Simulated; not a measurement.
Results of a calculation; reference values are marked as such.
V4+, configuration [Ar] 3d1.

Level of theory: scalar-relativistic Kohn-Sham, XLYP, spin-polarised, spherical densities, point nucleus; open shells are filled with parallel spins first (a radial shooting solver on a logarithmic mesh with Libxc functionals).

Energy parts (hartree):
| part | energy |
|---|---|
| total | -945.93607 |
| kinetic | 954.86442 |
| electron-nucleus | -2212.37645 |
| Hartree | 355.67383 |
| exchange-correlation | -44.09786 |

Orbitals (lengths in bohr, moments of r in powers of bohr; <r^-3> diverges for s and p1/2; r(max) is where P^2 peaks):
1s down: occ. 1; eigenvalue (hartree) -199.3144; <1/r> 22.84; r(max) 0.04349
1s up: occ. 1; eigenvalue (hartree) -199.3142; <1/r> 22.84; r(max) 0.04349
2s up: occ. 1; eigenvalue (hartree) -24.25910; <1/r> 4.797; r(max) 0.2556
2s down: occ. 1; eigenvalue (hartree) -24.24190; <1/r> 4.799; r(max) 0.2556
2p up: occ. 3; eigenvalue (hartree) -20.60299; <1/r> 4.700; <r^-3> 310.6; r(max) 0.2080
2p down: occ. 3; eigenvalue (hartree) -20.58970; <1/r> 4.702; <r^-3> 311.0; r(max) 0.2080
3s up: occ. 1; eigenvalue (hartree) -4.54544; <1/r> 1.531; r(max) 0.8092
3s down: occ. 1; eigenvalue (hartree) -4.49755; <1/r> 1.528; r(max) 0.8094
3p up: occ. 3; eigenvalue (hartree) -3.56009; <1/r> 1.415; <r^-3> 40.46; r(max) 0.8277
3p down: occ. 3; eigenvalue (hartree) -3.51344; <1/r> 1.412; <r^-3> 40.27; r(max) 0.8281
3d up: occ. 1; eigenvalue (hartree) -2.04916; <1/r> 1.164; <r^-3> 3.729; r(max) 0.8149
3d down: occ. 0; eigenvalue (hartree) -2.00530; <1/r> 1.158; <r^-3> 3.695; r(max) 0.8170
4s up: occ. 0; eigenvalue (hartree) -1.47155; <1/r> 0.5850; r(max) 2.145
4s down: occ. 0; eigenvalue (hartree) -1.45839; <1/r> 0.5818; r(max) 2.160
4p up: occ. 0; eigenvalue (hartree) -1.21746; <1/r> 0.5317; <r^-3> 7.233; r(max) 2.362

The highest occupied level is 3d up at -55.761 eV. Spin moment in Bohr magnetons: 1. Summed over all electrons, <r^2> = 10.75 bohr^2, which gives a Langevin (diamagnetic) susceptibility term of -8.52 x 10^-6 cm^3/mol. The density falls to 0.001 e/bohr^3 at r = 2.55 bohr.

Time and hardware: the run behind this took 0.22 s (wall time) on one thread (processor not recorded).
